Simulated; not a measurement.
The niobium ion Nb+, configuration [Ar] 3d10 4p6 4d4 5p2 (not the ground configuration).

Method: scalar-relativistic Kohn-Sham, B86b exchange with PBE correlation, spin-unpolarised, spherical densities, point nucleus; computed with a radial shooting solver on a logarithmic mesh with Libxc functionals.

Energy parts (hartree):
total: -3815.19409
kinetic: 3928.19573
electron-nucleus: -9160.92527
Hartree: 1535.83072
exchange-correlation: -118.29528

Orbitals (lengths in bohr, moments of r in powers of bohr):
orbital  occ.  eigenvalue (hartree)     <r^2>
1s          2             -692.2467  0.001757
2s          2             -97.59101   0.02944
2p          6             -87.23638   0.02318
3s          2             -17.01803    0.2247
3p          6             -13.63115    0.2309
3d         10              -8.09450    0.2248
4s          0              -2.87259     1.448
4p          6              -1.96082     1.784
4d          4              -0.67414     3.367
5p          2              -0.31893     14.98

The highest occupied level is 5p at -8.679 eV. The configuration is held as typed, so some empty levels lie below it. Summed over all electrons, <r^2> = 58.42 bohr^2, which gives a Langevin (diamagnetic) susceptibility term of -46.3 x 10^-6 cm^3/mol. The density falls to 0.001 e/bohr^3 at r = 4.93 bohr.

The run behind this took 0.11 s of wall time on one thread (processor not recorded).
